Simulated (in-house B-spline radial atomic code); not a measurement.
# Bh IX (Bh8+): [Rn] 5f13

Method: Dirac-Kohn-Sham LDA VWN5, spherical fractional occupations, Fermi nucleus of rms radius 5.97332 fm. Calculated with a radial B-spline atomic code at the basis-set limit.

Screening seen three ways: the hydrogenic charge with the same mean radius, Z_r = [3n² - l(l+1)]/(2<r>), the one with the same energy, Z_e = n√(-2ε), and Slater's rules. Values are occupation-weighted means over j. An effective charge above Z reflects the relativistic contraction of the inner shells.

```csv
shell,electrons,ε (eV),<r> (bohr),Z_r,Z_e,Slater
1s,2,-169240,0.01071,140.09,111.53,106.70
2s,2,-33725,0.04397,136.46,99.57,102.85
2p,6,-27207,0.04289,116.57,89.44,102.85
3s,2,-8994.4,0.1158,116.59,77.13,95.75
3p,6,-7208.6,0.1223,102.19,69.05,95.75
3d,10,-5614.9,0.1146,91.64,60.94,85.85
4s,2,-2575.4,0.2488,96.45,55.03,79.25
4p,6,-1985.6,0.2723,84.46,48.32,79.25
4d,10,-1402.6,0.2849,73.70,40.61,67.85
4f,14,-902.32,0.2726,66.03,32.57,56.45
5s,2,-716.03,0.4966,75.51,36.27,49.35
5p,6,-518.4,0.5628,64.86,30.86,49.35
5d,10,-315.45,0.6476,53.27,24.08,35.85
6s,2,-203.83,1.03,52.44,23.22,18.20
6p,6,-150.19,1.229,43.11,19.93,18.20
5f,13,-145.12,0.8049,39.14,16.33,24.80
```

The least bound orbital is 6p3/2 at -139.6 eV, and it is also the most diffuse (<r> = 1.293 bohr).

Spin-orbit splittings of the orbital energies (j = l + 1/2 above j = l - 1/2 when positive): 2p 8381 eV, 3p 2005 eV, 3d 362.2 eV, 4p 560.8 eV, 4d 94.87 eV, 4f 27.36 eV, 5p 155.5 eV, 5d 22.65 eV, 6p 31.9 eV, 5f 4.335 eV.

For the 1s electron the small component carries 18.3 % of the norm, the zero-frequency Breit interaction raises the level by 882.8 eV, self-energy by 672.1 eV, and vacuum polarisation lowers it by 215.6 eV.

The density falls to 0.001 bohr⁻³ at 2.62 bohr; Σ<r²> = 32.855 bohr² gives, by the non-relativistic formula and without the paramagnetism of open shells, a Langevin diamagnetic susceptibility of -26.02×10⁻⁶ cm³/mol.

The run behind this took 2.3 s of wall time on one thread (processor not recorded).
